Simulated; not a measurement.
Program: an electronic-structure code. Geometries: PBE0-D4/def2-TZVP. ΔE: electronic, gas phase. CCSD(T)/CBS adds triple-zeta CCSD(T) − MP2 to the extrapolated MP2 energy (def2 sets, frozen cores). This one scheme is used for every species. DFT in def2-TZVPP. B3LYP here is the variant with VWN-RPA as its local correlation; programs differ in this. One conformer a species, not always the lowest.

Consider the redistribution: `C[N](C)[AlH][NH2]` + `[AlH2][SiH]([SiH3])Cl` → `[NH2][AlH][SiH]([SiH3])Cl` + `C[N](C)[AlH2]`.

```csv
level,ΔE (eV)
r2SCAN-D4,-0.20
B2PLYP,-0.20
PBE0,-0.18
B3LYP,-0.19
CCSD(T)/def2-TZVPP,-0.20
HF/def2-QZVPP,-0.12
MP2/def2-QZVPP,-0.19
SCS-MP2/def2-QZVPP,-0.18
```

**Question.** What does CCSD(T)/CBS give? (Best estimate.)

**Answer.** Computed: -0.19 eV. The listed levels differ from it by -0.01, -0.01, 0.01, 0.00, -0.01, 0.07, 0.00, 0.01 eV.

Largest T1 diagnostic among the species: 0.012.

In def2-TZVPP, CCSD(T) changes the Hartree–Fock value by −0.07 eV (the triples alone add −0.02 eV) and MP2 changes it by −0.07 eV. From PBE to PBE0 (25 % exact exchange), in def2-TZVPP and without D4, ΔE moves by +0.03 eV.

CCSD(T)/CBS has its own doubt, a few kJ/mol and more with outer-core shells, so smaller differences from it don't rank the levels.

Wall times of runs on species here (10 to 14 atoms): PBE0-D4/def2-TZVPP single point (4 runs), 2.1 to 6.5 s each; PBE0-D4/def2-TZVP vibrational analysis (3 runs), 2.1 to 5.2 min each. They ran on 2 to 4 threads of various AMD EPYC, Arm Neoverse and Intel Xeon processors (where recorded). Some hosts were shared, and the program was a development build.
